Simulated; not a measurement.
Basis-set extrapolation for CH9BOSi2, SMILES `COB[SiH2][SiH3]` (PBE0-D4/def2-TZVP geometry, frozen core, the Gaussian-basis code of the program). Multiplicity 1, RHF reference.

```csv
,def2-TZVPP,def2-QZVPP
HF,-720.613235,-720.637882
MP2 correlation,-0.764335,-0.818971
CCSD(T) correlation,-0.864742,not run
```

Energies in hartree. Use E(X) = E(∞) + A·exp(−7.88·√X) for Hartree–Fock and E(X) = E(∞) + B·X^(−2.97) for correlation, with X = 3 and 4, and add CCSD(T) minus MP2 of the smaller set to the MP2 limit.

Q: What is the CCSD(T) energy at the basis-set limit?

A: HF limit: -720.637882 + (-0.024647) × 0.13774 = -720.64128. MP2 limit: -0.818971 + (-0.054636) × 0.74074 = -0.85944. Higher-order term: -0.864742 − (-0.764335) = -0.10041. Total: -721.60113 hartree, 323.3 kJ/mol below CCSD(T)/def2-TZVPP.

Wall times of runs on this molecule (14 atoms): PBE0-D4/def2-TZVPP single point, 4.1 s; CCSD(T)/def2-TZVPP single point, 16 min. They ran on 4 threads of Arm Neoverse V2. The hosts were shared, so the times are rough. The program was a development build.
